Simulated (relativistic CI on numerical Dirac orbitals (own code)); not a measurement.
## What each ingredient does to the levels of Cm71+

Base calculation: Dirac-Coulomb-Breit CI, KLI orbitals optimised for each configuration, model QED (radiative potential, 1s self-energy scaled to tabulated hydrogen-like ionisation energies), unscaled Slater integrals.

CI space (outside the closed core [Ne]): 3s2.3p6.3d7, 3s2.3p5.3d8, 3s2.3p4.3d9, 3s.3p6.3d8, 3p6.3d9, 3s.3p5.3d9, 3s2.3p6.3d6.4s, 3s2.3p6.3d6.4p, 3s2.3p4.3d8.4s, 3s2.3p6.3d6.4d, 3s2.3p5.3d7.4s, 3s2.3p4.3d8.4p, 3s2.3p6.3d6.4f, 3s2.3p4.3d8.4d, 3s2.3p5.3d7.4p, 3s.3p5.3d8.4s, 3s2.3p6.3d5.4s2, 3s2.3p5.3d7.4d, 3s.3p5.3d8.4p, 3s2.3p6.3d5.4s.4p, 3s2.3p5.3d7.4f, 3s.3p6.3d7.4s, 3s.3p5.3d8.4d, 3s2.3p6.3d6.5s, 3s2.3p6.3d5.4s.4d, 3s2.3p5.3d6.4s2, 3p6.3d8.4s, 3s2.3p6.3d6.5p, 3s.3p6.3d7.4p, 3s2.3p6.3d6.5d, 3p6.3d8.4p, 3s2.3p6.3d6.5f, 3s.3p6.3d6.4s2, 3s2.3p5.3d7.5s. Levels of other configurations are missing.

The lowest level and the first level of each name with at least 55 % of one term (blank where a level has no safe partner in the second run):

| Level | Base (eV) | Shift (eV) |
| --- | --- | --- |
| 3s2.3p6.3d7 4F_9/2 | 0.000 | 0.000 |
| 3s2.3p6.3d7 4F_7/2 | 233.533 | 0.000 |
| 3s2.3p6.3d7 2H_11/2 | 252.397 | 0.000 |
| 3s2.3p6.3d7 2F_7/2 | 264.799 | 0.000 |
| 3s2.3p6.3d7 2F_5/2 | 269.974 | 0.000 |
| 3s2.3p6.3d7 2D_3/2 | 297.705 | +0.001 |
| 3s2.3p6.3d7 4F_5/2 | 476.222 | 0.000 |
| 3s2.3p6.3d7 2H_9/2 | 487.238 | 0.000 |
| 3s2.3p5.3d8 4G°_11/2 | 722.785 | +0.394 |
| 3s2.3p5.3d8 2D°_5/2 | 739.676 | +0.395 |
| 3s2.3p5.3d8 4F°_9/2 | 749.016 | +0.395 |
| 3s2.3p5.3d8 2P°_1/2 | 767.190 | +0.395 |
| 3s2.3p5.3d8 2P°_3/2 | 788.627 | +0.395 |
| 3s2.3p5.3d8 4G°_9/2 | 966.815 | +0.394 |

At this charge energies of transitions that change n are usually good to better than 1 %, and those within a shell (Δn = 0) to a few per cent.

Problem. One thing was changed in a second run, which moved the levels as shown. Which?
A. configuration mixing switched off
B. QED terms removed
C. P86 correlation estimate
D. only the first configuration
E. Breit term removed

Solution. C. P86 correlation estimate. A correlation estimate moves all levels of a configuration together before mixing; mixed levels move by a weighted share.

LS names give the leading component of a level, which can be under half, so a name can repeat, a term be missing and a line seem to break the LS rules.

Of two timed runs behind this, the shorter took 17 s of wall time and the longer 19 s, on one thread (processor not recorded).
